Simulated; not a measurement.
mer-FeBr3(THF)3 (C12H24Br3FeO3), relaxed as a doublet with UKS r2SCAN-D4/def2-SVP, starting from the GFN2-xTB geometry. Force threshold 0.03 eV/Å.

Single mean-field runs in def2-SVP are fitted with def2-universal-jkfit. The charge 0 doublet is spin-contaminated (final ⟨S²⟩ up to 1.38, 0.75 for a pure state). At r2SCAN-D4/def2-SVP a quartet of charge 0 lies 0.43 eV below the doublet, each at its own geometry.

Start:

```xyz
43

Fe   -0.228    0.232    0.749
Br    1.950    0.417    1.496
Br   -2.196   -0.103   -0.413
Br   -1.222    0.740    2.753
O     0.809   -0.152   -1.265
C     0.525    0.527   -2.492
C     0.965   -0.401   -3.626
C     0.922   -1.773   -2.957
C     1.388   -1.424   -1.550
H     1.061    1.481   -2.494
H    -0.551    0.723   -2.534
H     0.304   -0.327   -4.486
H     1.983   -0.166   -3.939
H    -0.101   -2.149   -2.932
H     1.565   -2.506   -3.437
H     1.059   -2.128   -0.785
H     2.482   -1.331   -1.504
O    -0.166   -2.004    1.330
C    -1.283   -2.876    1.134
C    -0.883   -4.191    1.788
C    -0.150   -3.685    3.027
C     0.548   -2.429    2.507
H    -1.467   -2.953    0.062
H    -2.172   -2.456    1.621
H    -1.745   -4.810    2.020
H    -0.205   -4.747    1.139
H    -0.866   -3.424    3.805
H     0.561   -4.404    3.428
H     0.551   -1.628    3.249
H     1.581   -2.628    2.202
O    -0.271    2.408    0.108
C     0.805    3.315    0.367
C     0.311    4.675   -0.104
C    -1.154    4.611    0.315
C    -1.502    3.150    0.040
H     1.685    2.952   -0.166
H     1.023    3.333    1.442
H     0.858    5.491    0.361
H     0.397    4.757   -1.189
H    -1.251    4.829    1.378
H    -1.793    5.290   -0.245
H    -2.214    2.751    0.765
H    -1.911    3.012   -0.967
```

| step | energy (eV) | largest force component (eV/Å) | SCF passes |
| --- | --- | --- | --- |
| 1 | -263451.7131 | 0.807 | 131 |
| 2 | -263452.0352 | 0.807 | 62 |
| 3 | -263452.1368 | 0.362 | 97 |
| 4 | -263452.1828 | 0.327 | 89 |
| 5 (rejected) | -263451.2630 | 2.911 | 66 |
| 6 | -263452.2137 | 0.122 | 56 |
| 7 (rejected) | -263452.2128 | 0.260 | 57 |
| 8 | -263452.2216 | 0.023 | 51 |
| 9 | -263452.2255 | 0.038 | 53 |
| 10 | -263452.2301 | 0.053 | 50 |
| 11 | -263452.2333 | 0.134 | 49 |
| 12 | -263452.2334 | 0.131 | 50 |
| 13 (rejected) | -263451.6883 | 1.840 | 50 |
| 14 | -263452.2392 | 0.063 | 52 |
| 15 | -263452.2409 | 0.038 | 53 |
| 16 | -263452.2433 | 0.069 | 46 |
| 17 | -263452.2446 | 0.171 | 51 |
| 18 | -263452.2464 | 0.119 | 56 |
| 19 | -263452.2496 | 0.040 | 53 |
| 20 | -263452.2511 | 0.084 | 50 |
| 21 | -263452.2519 | 0.090 | 53 |
| 22 | -263452.2534 | 0.058 | 55 |
| 23 | -263452.2550 | 0.022 | 53 |
| 24 | -263452.2559 | 0.033 | 53 |
| 25 | -263452.2563 | 0.028 | 53 |
| 26 | -263452.2567 | 0.022 | 54 |

Force components are those of the run's own axes.

End:

| atom | x (Å) | y (Å) | z (Å) |
| --- | --- | --- | --- |
| Fe1 | -0.276 | 0.237 | 0.786 |
| Br2 | 2.063 | 0.343 | 1.465 |
| Br3 | -2.557 | 0.053 | -0.045 |
| Br4 | -1.004 | 0.938 | 2.931 |
| O5 | 0.360 | -0.324 | -1.048 |
| C6 | -0.121 | 0.249 | -2.294 |
| C7 | 0.863 | -0.243 | -3.342 |
| C8 | 1.259 | -1.613 | -2.787 |
| C9 | 1.390 | -1.316 | -1.304 |
| H10 | -0.161 | 1.340 | -2.169 |
| H11 | -1.147 | -0.120 | -2.458 |
| H12 | 0.412 | -0.287 | -4.345 |
| H13 | 1.746 | 0.417 | -3.391 |
| H14 | 0.456 | -2.348 | -2.970 |
| H15 | 2.193 | -2.009 | -3.214 |
| H16 | 1.207 | -2.169 | -0.636 |
| H17 | 2.364 | -0.872 | -1.040 |
| O18 | -0.238 | -1.761 | 1.323 |
| C19 | -1.170 | -2.753 | 0.820 |
| C20 | -0.736 | -4.043 | 1.491 |
| C21 | -0.338 | -3.534 | 2.877 |
| C22 | 0.398 | -2.247 | 2.547 |
| H23 | -1.108 | -2.746 | -0.278 |
| H24 | -2.192 | -2.459 | 1.108 |
| H25 | -1.542 | -4.792 | 1.507 |
| H26 | 0.135 | -4.482 | 0.974 |
| H27 | -1.239 | -3.319 | 3.475 |
| H28 | 0.292 | -4.236 | 3.443 |
| H29 | 0.312 | -1.459 | 3.307 |
| H30 | 1.463 | -2.410 | 2.318 |
| O31 | -0.274 | 2.210 | 0.098 |
| C32 | 0.932 | 3.016 | 0.033 |
| C33 | 0.441 | 4.388 | -0.387 |
| C34 | -0.873 | 4.478 | 0.388 |
| C35 | -1.445 | 3.080 | 0.222 |
| H36 | 1.625 | 2.525 | -0.666 |
| H37 | 1.401 | 3.032 | 1.030 |
| H38 | 1.162 | 5.180 | -0.133 |
| H39 | 0.256 | 4.425 | -1.475 |
| H40 | -0.672 | 4.682 | 1.453 |
| H41 | -1.560 | 5.253 | 0.013 |
| H42 | -2.042 | 2.730 | 1.074 |
| H43 | -2.035 | 2.965 | -0.702 |

By distances, no bond broke or formed. The bond that changes most is Fe1–O5, from 2.30 to 2.02 Å (atoms count from 1).

The force fell under the threshold at step 8, but the optimiser went on and released 0.035 eV more. No frequencies were taken in this run, so the end may be a saddle point.

It took 4.1 min on 2 threads of AMD EPYC 7R13 on a shared host and a share (18 GiB) of an NVIDIA H100 80GB HBM3.
